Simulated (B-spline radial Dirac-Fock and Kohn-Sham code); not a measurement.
**Pa⁴³⁺: scattering cross sections and density moments**

System: Pa⁴³⁺ in the configuration [Kr] 4d10 4f2.

Level of theory: Dirac-Fock orbitals of the configuration average with a finite nucleus; a radial atomic solver.

```
Sum of ⟨r⟩                          : 9.518 bohr
Sum of ⟨r²⟩                         : 2.845 bohr²
Sum of ⟨1/r⟩                        : 702.61 per bohr
Langevin diamagnetic susceptibility : -2.25 × 10⁻⁶ cm³/mol
Lamb shielding (α²/3)Σ⟨1/r⟩         : 12470 ppm
```

Coherent scattering is the Thomson cross section weighted by f₀², without anomalous dispersion; incoherent scattering is Klein-Nishina weighted by S. The Lamb formula is the non-relativistic shielding expression. Electron correlation is left out. A dash stands where the photon energy is too low for the impulse approximation behind that column.

```
hν (keV)  coherent (b)  incoherent (b)  incoherent per electron (b)
       2          1515               –                            –
       5          1430               –                            –
  8.0478          1291               –                            –
      10          1188               –                            –
     100         82.14           17.01                        0.354
     200         25.26           16.73                        0.349
     500         4.778           13.18                        0.275
    1000         1.270           9.923                        0.207
```

Incoherent scattering overtakes coherent scattering between 200 and 500 keV.

Values without a named source are computed, but for edge energies of neutral atoms, which are taken from tables.
